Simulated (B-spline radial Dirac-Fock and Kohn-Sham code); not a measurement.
## Am⁸⁴⁺: scattering cross sections and density moments

System: the Am⁸⁴⁺ ion, [Ne] 3s1.

Level of theory: Dirac-Fock densities; an atomic code on a B-spline grid.

- Sum of ⟨r⟩: 0.5594 bohr
- Sum of ⟨r²⟩: 0.04497 bohr²
- Sum of ⟨1/r⟩: 502.80 per bohr
- Langevin diamagnetic susceptibility: -0.0356 × 10⁻⁶ cm³/mol
- Lamb shielding (α²/3)Σ⟨1/r⟩: 8925 ppm

Coherent scattering is the Thomson cross section weighted by f₀², without anomalous dispersion; incoherent scattering is Klein-Nishina weighted by S. The Lamb formula is the non-relativistic shielding expression. Electron correlation is left out. A dash stands where the photon energy is too low for the approximation behind that column; near and below the binding energies the other columns are rough too.

```
hν (keV)  coherent (b)  incoherent (b)  incoherent per electron (b)
       2         80.43               –                            –
  8.0478         79.49               –                            –
      10         78.95               –                            –
      20         74.71               –                            –
      30         68.71               –                            –
      50         55.25               –                            –
     100         30.11           2.180                        0.198
     500         2.612           2.699                        0.245
```

Incoherent scattering overtakes coherent scattering between 100 and 500 keV.

Values without a named source are computed, but for edge energies of neutral atoms, which are taken from tables.
